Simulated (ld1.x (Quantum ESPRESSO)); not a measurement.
The numbers below are computed, except where a source is named.
Hardness and transferability of assorted potentials

Generated with ld1.x 7.5 (TM, RRKJ, ultrasoft, PAW), atompaw 4.2 or ONCVPSP 4.0.1. The cutoff is in Ry: for ld1.x and atompaw files where the sum of valence levels is converged to 10 mRy in a Bessel basis, for ONCV files where the hardest occupied wave has 1 mHa per electron of residual kinetic energy. The error is the largest all-electron minus pseudo excitation energy over each file’s own test configurations (ionisations up to +4, promotions, holes and added fractions of an electron), all of which were solved. The labels leave out finer settings (local radius, basis sizes, second energies), which also bear on the numbers. Spin-polarised tests are not counted. The rows are a selection from randomly drawn settings: files with unsolved tests, undetermined cutoffs or missed reference levels are left out.

A true bound ghost makes a file unfit for plane-wave use even where its test errors are small: the radial tests pick states by their node count and pass the ghost by.

```csv
element,potential,cutoff (Ry),largest error (meV),bound ghosts
Fe,"TM, revPBE, scalar-relativistic, rc 2.25/3.50/1.05 (spd), local s, core correction no, reference 3d7 4s1 4p0",180,-1206,none
Co,"TM semilocal, BLYP, scalar-relativistic, rc 1.70/1.00/1.20 (spd), local d, core correction yes, reference 3p6 3d7 4s2 4p0",160,-65,none
I,"TM, Wu–Cohen, fully relativistic, rc 1.45/1.80 (sp), local smoothed, core correction yes, reference 5s1 5p6",40,-71,"s, d"
W,"TM, PBE, fully relativistic, rc 2.10/1.50/2.60 (spd), local s, core correction yes, reference 5p6 5d4 6s2 6p0",80,-466,none
Po,"ultrasoft, Wu–Cohen, scalar-relativistic, rc 1.95/2.40/1.30 (spd), local smoothed, core correction yes, reference 5d10 6s1.75 6p4.25",70,-50,none
Po,"TM, LDA (PZ), scalar-relativistic, rc 1.50/1.70 (sp), local s, core correction yes, reference 6s2 6p4",80,-424,p
```

Problem. Fill in the row for V: ultrasoft, LDA (PZ), scalar-relativistic, rc 1.40/2.20/1.10 (spd), local smoothed, core correction yes, reference 3s2 3p6 3d3 4s0 4p0.

Solution. cutoff 80 Ry, largest error -21 meV, bound ghosts: none.

Run times: 7 timed runs behind this needed 1.1 to 2 s of wall time each (median 1.7 s), on one thread (processor not recorded).
